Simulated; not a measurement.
Relaxation path of H3O4Si (intended: SMILES [O][Si](O)(O)O) (torsions set: O3-Si2-O4-H7 = 90 deg, O3-Si2-O5-H8 = 90 deg). Method: PBE/def2-TZVP, unrestricted.

```xyz
8

O     -1.2588     0.8242     1.1821
Si    -0.2546     0.0713     0.2098
O     -0.8100    -1.1834    -0.6409
O      0.7108     0.9311    -0.7595
O      0.6139    -0.5086     1.5081
H     -0.8841    -1.1153    -1.5879
H      0.3338     1.6330    -1.2828
H      1.5489    -0.6525     1.3710
```
Charge 0, spin multiplicity 2.

Energy above the end point at the optimiser's evaluations (trial steps that it rejected included):

```csv
evaluation,kcal/mol
1,10.76
5,1.14
9,0.85
14,0.50
18,0.34
22,0.29
26,0.28
30,0.27
34,0.21
39,0.01
43,0.10
47,0.00
```

Distances along the way (Å):

```csv
evaluation,O1–Si2,Si2–O4,Si2–O5
1,1.59,1.62,1.67
10,1.64,1.66,1.64
19,1.65,1.65,1.64
28,1.65,1.66,1.63
37,1.65,1.66,1.64
47,1.65,1.67,1.64
```

Outcome: the intended bonds are there; minimum (C1). Another start of this set ends 0.86 kcal/mol lower at this level (same bonds; that end against this one: another conformation, H–O–Si–O torsions 7/48/56/62/64/112° against 24/49/60/62/89°; C1). <S²> = 0.75.
